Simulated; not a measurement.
A set of 12 reactions (ligand exchange), with CCSD(T)/CBS values in kJ/mol:

```
                                                              reaction      ΔE
`Cl[SiH2][CH2][GeH3]` + `C[SiH2]N` → `C[SiH2][NH][GeH3]` + `C[SiH2]Cl`   -17.6
`[CH3][In]([CH3])[O][SiH3]` + H₂S → `[CH3][In]([CH3])[SH]` + `O[SiH3]`   -30.3
                           `C[SiH](S)Br` + `BO` → `BO[SiH](C)Br` + H₂S   -34.3
                          `CB[SiH](C)S` + CH₃SH → `CS[SiH](C)S` + `BC`   -90.2
        `[Cl][GaH][CH2][GeH3]` + HCl → `[Cl][GaH][Cl]` + `[CH3][GeH3]`  -109.9
              `[BH2][GaH][CH2]CCl` + CH₃OH → `[BH2][GaH][O]C` + `CCCl`   -73.7
              `C[SiH](Cl)[SiH2]F` + `NBO` → `NBO[SiH2]F` + `C[SiH2]Cl`  -127.3
      `[SiH3]/C=C/[SiH3]` + `ClB[SeH]` → `[SiH3][Se]BCl` + `C=C[SiH3]`   -59.6
                   `O[B]([SeH])[SnH3]` + NH₃ → `NB(O)[SeH]` + `[SnH4]`   -88.5
     `Cl[SiH2][CH2][GeH3]` + `N=C=O` → `O=C=N[SiH2]Cl` + `[CH3][GeH3]`   -82.2
                             `CB[SiH](C)S` + NH₃ → `CB[SiH](C)N` + H₂S    19.2
                   `O[SiH2][SiH](O)O` + H₂S → `O[SiH](O)S` + `O[SiH3]`   -82.0
```

Isolated molecules relaxed with PBE0-D4/def2-TZVP; ΔE leaves out vibrations. CBS: MP2 limit from def2 TZ/QZ plus the TZ coupled-cluster correction, frozen cores. This one scheme is used for every species. DFT in def2-TZVPP. B3LYP here is the variant with VWN-RPA as its local correlation; programs differ in this. def2 core potentials past Kr. For Br, Ga, Ge, In, Se, Sn outer-core shells are correlated without core-valence functions, which leaves a few kJ/mol of doubt a bond. Scalar relativity is left out up to krypton. One conformer a species, not always the lowest. Close contacts that the SMILES don't draw, and that count in the energies: S···B 2.12 Å in `CB[SiH](C)S`; Cl···Ga 2.80 Å in `[BH2][GaH][CH2]CCl`.

(1) Give the mean, mean absolute and largest difference (level minus CCSD(T)/CBS, kJ/mol) for: r2SCAN-D4, B3LYP-D4, ωB97M-V, PBE, r2SCAN, PBE0, B3LYP, HF/def2-TZVPP, MP2/def2-TZVPP, SCS-MP2/def2-TZVPP, CCSD(T)/def2-TZVPP, MP2/def2-QZVPP, HF/CBS(def2), CCSD/CBS(def2). (Estimate.)

The largest T1 diagnostic in the set is 0.018, for `N=C=O` (customary mark 0.02).

CCSD(T)/CBS is a level of theory with its own doubt, and the functionals carry their triple-zeta basis error, so these figures describe this set and don't rank the functionals.

Results:

(1) The program gave:
```
             level   mean  mean absolute  largest
         r2SCAN-D4    0.3            5.6     12.2
          B3LYP-D4   -2.8            5.2    -10.9
           ωB97M-V   -2.4            3.2    -13.6
               PBE    7.9           11.3     28.7
            r2SCAN   -0.2            5.9    -13.2
              PBE0    2.5            8.2     16.6
             B3LYP   -6.1            7.5    -16.5
     HF/def2-TZVPP  -25.5           25.5    -62.4
    MP2/def2-TZVPP   -1.7            4.2     11.3
SCS-MP2/def2-TZVPP   -5.3            5.7    -11.0
CCSD(T)/def2-TZVPP   -0.8            2.6     -6.4
    MP2/def2-QZVPP   -1.4            3.7     11.3
      HF/CBS(def2)  -26.2           26.3    -64.4
    CCSD/CBS(def2)   -3.5            3.5    -11.9
```

Wall times of runs on species here (2 to 15 atoms): PBE0-D4/def2-TZVPP single point (39 runs), 0.2 to 5.5 s each on 2 to 4 threads, plus one NVIDIA H100 GPU for one of the runs; r2SCAN-D4/def2-TZVPP single point (39 runs), 0.45 to 8 s each on 2 to 4 threads, plus one NVIDIA H100 GPU for one of the runs; wB97M-V/def2-TZVPP single point (39 runs), 0.7 to 18 s each on 2 to 4 threads, plus one NVIDIA H100 GPU for one of the runs; CCSD(T)/def2-QZVPP single point (12 runs), 0.95 s to 1.9 min each on 2 to 4 threads, plus one NVIDIA H100 GPU for 5 of the runs; PBE0-D4/def2-TZVP relaxation (39 runs), 0.6 to 92 s each on 2 to 4 threads, plus one NVIDIA H100 GPU for 2 of the runs; PBE0-D4/def2-TZVP vibrational analysis (36 runs), 1.5 s to 4.3 min each on 2 to 4 threads, plus one NVIDIA H100 GPU for 2 of the runs. They ran on various AMD EPYC, Arm Neoverse and Intel Xeon processors (where recorded). Some hosts and some GPUs were shared, and the program was a development build.
